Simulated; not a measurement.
Series ReO3X: PBE-D4/def2-TZVP single points on relaxed structures, gas phase. Core potentials for Re, no spin–orbit coupling. Binding counts from free atoms in the multiplicity of their measured ground term, without zero-point energy. Singlets are spin-restricted. Names give formal oxidation states. A dash marks a value that wasn't run or was left out as unsound. The structures are stationary points that may keep the symmetry of their start. Remarks come from the PBE and PBE0 runs and from stability tests at other levels; not every state was tested. HOMO above LUMO (over both spins in singlets and doublets, within one spin in higher multiplets; at PBE or PBE0), or a gap under 0.15 eV within one spin, warns that the state may not be the lowest or that an electron is smeared out.

```tsv
species	atoms	state	geometry	HOMO (eV)	LUMO (eV)	gap (eV)	vertical IE (eV)	vertical triplet (eV)	binding per atom (eV)	lowest of the spins relaxed	point group (within 0.1 Å)	remarks
ReO3F	5	singlet	PBE0-D4/def2-SVP	-8.55	-3.91	4.64	12.10	4.52	5.30	–	C3v	gap within one spin near zero at PBE or PBE0 (triplet)
ReO3Cl (ReClO3)	5	singlet	PBE-D4/def2-SVP	-8.43	-4.28	4.16	11.74	4.04	5.05	–	C3v	gap within one spin near zero at PBE or PBE0 (+1 doublet), spin-contaminated (⟨S²⟩ up to 0.83) (+1 doublet), gap within one spin near zero at PBE or PBE0 (triplet)
ReO3Br (ReBrO3)	5	singlet	PBE0-D4/def2-SVP	-8.42	-4.05	4.37	11.45	4.21	4.94	–	C3v	gap within one spin near zero at PBE or PBE0 (+1 doublet), gap within one spin near zero at PBE or PBE0 (triplet)
ReO3(OH) (ReO4H)	6	singlet	PBE-D4/def2-SVP	-8.07	-3.83	4.24	11.50	4.10	5.06	–	Cs	spin-contaminated (⟨S²⟩ up to 0.83) (+1 doublet)
ReO3(NH2) (ReNO3H2)	7	singlet	r2SCAN-D4/def2-SVP	-7.51	-3.67	3.84	10.76	3.89	4.74	–	–	gap within one spin near zero at PBE or PBE0 (+1 doublet), gap within one spin near zero at PBE or PBE0 (triplet)
ReO3(CH3) (CH3O3Re)	8	singlet	PBE0-D4/def2-SVP	-8.04	-3.65	4.39	11.40	4.32	4.73	–	C3v	gap within one spin near zero at PBE or PBE0 (+1 doublet), gap within one spin near zero at PBE or PBE0 (triplet)
ReO3(vinyl) (C2H3O3Re)	9	singlet	r2SCAN-D4/def2-SVP	-7.91	-4.04	3.86	10.81	–	4.95	singlet, of singlet/triplet	–	gap within one spin near zero at PBE or PBE0 (+1 doublet)
```

The gap (eV) runs from 3.84 (ReO3(NH2)) to 4.64 (ReO3F). The vertical IE (eV) runs from 10.76 (ReO3(NH2)) to 12.10 (ReO3F). The vertical triplet (eV) runs from 3.89 (ReO3(NH2)) to 4.52 (ReO3F).

Wall-clock times, where recorded: PBE0-D4/def2-TZVP single point (7 runs, 5 to 9 atoms), 1.2 to 3.3 s each; PBE-D4/def2-TZVP single point (21 runs, 5 to 9 atoms), 0.95 to 12 s each; PBE-D4/def2-SVP relaxation (2 runs, 5 to 6 atoms), 5 to 14 s each; PBE0-D4/def2-SVP relaxation (3 runs, 5 to 8 atoms), 4.9 to 14 s each; r2SCAN-D4/def2-SVP relaxation (2 runs, 7 to 9 atoms), 11 to 15 s each. They ran on 4 threads of various Arm Neoverse and Intel Xeon processors. Launch command of the longest: `dft run in.yaml --threads 4 --pin off --events-out ev --progress --plain --max-ram 3916MiB`. The times give a sense of scale, and aren't a controlled comparison. The hosts were shared with other jobs. The program was a development build.
